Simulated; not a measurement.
Z-matrix (Å, degrees):
```
Si
Si 1 2.313
Al 1 2.782 2 61.9
H 1 1.551 2 102.5 3 -4.9
H 1 1.489 2 119.9 3 109.2
H 1 1.487 2 119.3 3 -114.0
B 2 1.871 1 107.1 3 30.4
C 2 1.881 1 114.7 3 -155.9
H 3 1.586 1 114.1 2 146.1
H 7 1.192 2 132.3 1 176.7
H 8 1.092 2 109.5 1 173.6
H 8 1.093 2 110.8 1 -66.8
H 8 1.092 2 111.1 1 53.5
```

The species carries charge 0 and has multiplicity 1.

(1) List the r2SCAN/def2-TZVPP orbital energies in eV (the Gaussian-basis code of the program). (Estimate.)

## Answers

(1) The program gave: Occupied: -1791.56, -1790.62, -1517.08, -273.07, -179.59, -142.02, -141.11, -110.58, -96.93, -96.84, -96.82, -96.02, -95.97, -95.88, -70.85, -70.83, -70.61, -18.48, -15.21, -13.07, -11.10, -10.63, -10.58, -10.35, -9.26, -8.70, -8.64, -7.18, -5.92, -5.26. Lowest empty: -2.09, -1.55, -0.87, -0.53, -0.35, 0.19, 0.67, 1.18.
